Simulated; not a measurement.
All-electron atom: H I in 1s1. All-electron calculation, non-relativistic Kohn-Sham, PBEsol, spin-polarised, spherical densities, point nucleus; open shells are filled with parallel spins first. Program: a radial shooting solver on a logarithmic mesh with Libxc functionals.

Radial electron density D(r) = 4 pi r^2 rho(r):

| r (bohr) | D(r) (e/bohr) |
|---|---|
| 0.07391 | 0.01862 |
| 0.08604 | 0.02463 |
| 0.1002 | 0.03243 |
| 0.1166 | 0.04251 |
| 0.1357 | 0.05541 |
| 0.158 | 0.07177 |
| 0.184 | 0.09227 |
| 0.2142 | 0.1176 |
| 0.2493 | 0.1483 |
| 0.2903 | 0.1849 |
| 0.3379 | 0.2274 |
| 0.3965 | 0.2779 |
| 0.4616 | 0.3299 |
| 0.5374 | 0.3832 |
| 0.6256 | 0.4342 |
| 0.7284 | 0.4781 |
| 0.8479 | 0.5092 |
| 0.9871 | 0.5221 |
| 1.149 | 0.5123 |
| 1.338 | 0.4777 |
| 1.557 | 0.4202 |
| 1.813 | 0.3455 |
| 2.111 | 0.2629 |
| 2.477 | 0.1793 |
| 2.884 | 0.1127 |
| 3.357 | 0.06345 |
| 3.908 | 0.03157 |
| 4.55 | 0.01361 |
| 5.296 | 0.004948 |
| 6.166 | 0.001471 |

D(r) has 1 maximum, at r = 1.00 bohr.

Cost: the run behind this took 0.07 s of wall time on one thread (processor not recorded).
